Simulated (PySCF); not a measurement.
Bonds: Cu1-S2 2.172 Å, Cu1-O11 1.784 Å, S2-C3 1.810 Å, S2-C4 1.809 Å, O11-C12 1.372 Å. C3 carries H5, H6, H7; C4 carries H8, H9, H10; C12 carries H13, H14, H15.

Theory: σ from GIAO-B3LYP/pcSseg-1 (pcSseg-2 on Cu), structure optimised with PBE0-D3(BJ)/def2-SVP, in PySCF 2.14.0 with density-fitted response routines (no solvent, non-relativistic Hamiltonian, fast rotation and ring inversion assumed for equivalent nuclei, a single conformation).

Referencing at the same level of theory: TMS for 13C (179.24 ppm) and 1H (31.38 ppm); 33S (485.41 ppm) vs CS2; 17O (334.04 ppm) against H2O.

```csv
atoms,nucleus,count,δ (ppm)
O11,17O,1,18.7
H5/H6/H7/H8/H9/H10,1H,6,?
C3/C4,13C,2,25.8
S2,33S,1,-69
C12,13C,1,61.8
H13/H14/H15,1H,3,?
```

Task: Fill in the missing shifts.

Result: 
- H13/H14/H15: 4.10 ppm, hydrogen on a carbon bonded to O
- H5/H6/H7/H8/H9/H10: 2.20 ppm, hydrogen on a carbon bonded to S

Shifts are as computed, not scaled to solution data. Of 1309 compounds with measured shifts, 239 miss one by over three times the rms of a fit or turn the order of signals round; such compounds aren't used in these exercises. Experimental scales use liquid or dissolved standards, which lie at an offset from isolated H2O (liquid H2O: subtract about 36 ppm).

Cost: a run of the B3LYP/pcSseg-1 Cu:pcSseg-2 NMR shielding calculation behind this (15 atoms in its input) needed 36 s on one thread of Arm Neoverse V1, with a peak memory of 1.1 GiB. The host was shared with other jobs.
